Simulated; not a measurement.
A set of 12 reactions (group exchange), with CCSD(T)/CBS values in kJ/mol:

```tsv
reaction	ΔE
`[AlH2][S][AlH2]` + `CCCI` → `[AlH2][I]` + `CCC[S][AlH2]`	-15.5
`[OH][GeH2][O][SiH](O)O` + `C=CF` → `C=C(F)[SiH](O)O` + `[OH][GeH2][OH]`	147.8
`FB(F)C[SiH3]` + CH₃OH → `OB(F)F` + `CC[SiH3]`	-154.8
`CBOCO` + `CO[SiH](N)F` → `CBO[SiH](N)F` + `COCO`	-10.6
`CNCC=C=N` + `N=CO` → `N=C=CC(=N)O` + `CNC`	-10.0
`[SiH3]BO[SiH3]` + `C1=CN1` → `[SiH3]C1=CN1` + `BO[SiH3]`	-54.0
`CS[SiH2]BO` + `BC=C` → `BC(=C)BO` + `CS[SiH3]`	-44.9
`CC[SiH2][SnH3]` + `FCCl` → `ClC[SiH2][SnH3]` + `CCF`	-7.4
`CCCC(=O)O` + `B[SiH](N)F` → `B[Si](C)(N)F` + `CCC(=O)O`	-51.3
`C=CC` + `FC(F)F` → `C=CC(F)(F)F` + CH₄	-19.6
`[SiH3][SiH]1CBC1` + `FC(F)Cl` → `Cl[SiH]1CBC1` + `FC(F)[SiH3]`	-118.3
`N/C(O)=N\C=O` + `FC(F)Cl` → `O=CC(F)(F)Cl` + `N=C(N)O`	85.5
```

Isolated molecules relaxed with PBE0-D4/def2-TZVP; ΔE leaves out vibrations. CCSD(T)/CBS adds triple-zeta CCSD(T) − MP2 to the extrapolated MP2 energy (def2 sets, frozen cores). This one scheme is used for every species. Functionals use def2-TZVPP. B3LYP here is the variant with VWN-RPA as its local correlation; programs differ in this. Elements past krypton have def2 core potentials. For Ge, I, Sn outer-core shells are correlated without core-valence functions, which leaves a few kJ/mol of doubt a bond. Scalar relativity is left out up to krypton. One conformer a species, not always the lowest.

Give the mean, mean absolute and largest difference (level minus CCSD(T)/CBS, kJ/mol) for: PBE-D4, r2SCAN-D4, PBE0-D4, B3LYP-D4, ωB97X-V, PBE, PBE0, B3LYP, MP2/def2-TZVPP, CCSD/def2-TZVPP, CCSD(T)/def2-TZVPP, MP2/def2-QZVPP, HF/CBS(def2), CCSD/CBS(def2). (An estimate is asked.)

The program gave:
| level | mean | mean absolute | largest |
| --- | --- | --- | --- |
| PBE-D4 | 3.6 | 8.1 | 22.6 |
| r2SCAN-D4 | 0.3 | 4.5 | 13.5 |
| PBE0-D4 | 2.5 | 6.0 | 15.4 |
| B3LYP-D4 | 0.6 | 2.7 | 12.2 |
| ωB97X-V | 0.6 | 2.7 | 7.5 |
| PBE | 3.3 | 8.4 | 20.8 |
| PBE0 | 2.2 | 6.2 | 14.9 |
| B3LYP | 0.1 | 3.3 | 11.3 |
| MP2/def2-TZVPP | -1.1 | 3.3 | -9.3 |
| CCSD/def2-TZVPP | 0.2 | 1.5 | 4.2 |
| CCSD(T)/def2-TZVPP | 0.8 | 1.3 | 5.6 |
| MP2/def2-QZVPP | -1.5 | 3.2 | -10.2 |
| HF/CBS(def2) | -2.8 | 8.6 | -22.8 |
| CCSD/CBS(def2) | -0.7 | 1.4 | -5.8 |

The largest T1 diagnostic in the set is 0.016, for `N/C(O)=N\C=O` (customary mark 0.02).

CCSD(T)/CBS is a level of theory with its own doubt, and the functionals carry their triple-zeta basis error, so these figures describe this set and don't rank the functionals.

Wall times of runs on species here (4 to 14 atoms): PBE-D4/def2-TZVPP single point (47 runs), 0.3 to 12 s each on 2 to 4 threads, plus one NVIDIA H100 GPU for 4 of the runs; r2SCAN-D4/def2-TZVPP single point (47 runs), 0.6 to 16 s each on 2 to 4 threads, plus one NVIDIA H100 GPU for 4 of the runs; PBE0-D4/def2-TZVP relaxation (46 runs), 0.85 s to 2.8 min each on 2 to 4 threads, plus one NVIDIA H100 GPU for 4 of the runs; PBE0-D4/def2-TZVP vibrational analysis (34 runs), 1.7 s to 4.1 min each on 2 to 4 threads. They ran on various AMD EPYC, Arm Neoverse and Intel Xeon processors (where recorded). Some hosts and some GPUs were shared, so the times are rough. The program was a development build.
